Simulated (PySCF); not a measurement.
# Ionisation energy of Bh⁷¹⁺ by level of theory

Bh⁷¹⁺ [Kr] (1S) → Bh⁷²⁺ [Ar] 3d10 4s2 4p5 (2P), as a difference of total energies. Calculation: PySCF 2.14, in an uncontracted even-tempered set (17 s from 13 bohr⁻², ratio 2.5; 14 p from 17 bohr⁻², ratio 2.5; 7 d from 30 bohr⁻², ratio 2.5; 4 f from 83 bohr⁻², ratio 2.7; 4 g from 120 bohr⁻², ratio 2.7); the spin-free X2C one-electron Hamiltonian (Gaussian nucleus). Correlated levels: outer shells: [Ne] frozen; virtual orbitals above 40 to 60 times the deepest correlated orbital energy dropped. The calculations carry no spin-orbit coupling.

| method | ionisation energy (eV) |
| --- | --- |
| UHF | 5743.8 |
| LDA | 5745.3 |
| PBE | 5744.6 |
| PBE0 | 5745.0 |
| r2SCAN | 5745.9 |
| r2SCANh | 5745.9 |
| PW91 | 5745.4 |
| MP2 (outer shells) | 5745.7 |
| SCS-MP2 (outer shells) | 5745.4 |

A first-order spin-orbit estimate (lowest level to lowest level, LS coupling) adds -198.0 eV.

Breit and QED terms and the two-electron picture change are absent.

For comparison: 5550 ± 60 eV (theoretical estimate listed by NIST; NIST Atomic Spectra Database, ionization energies).
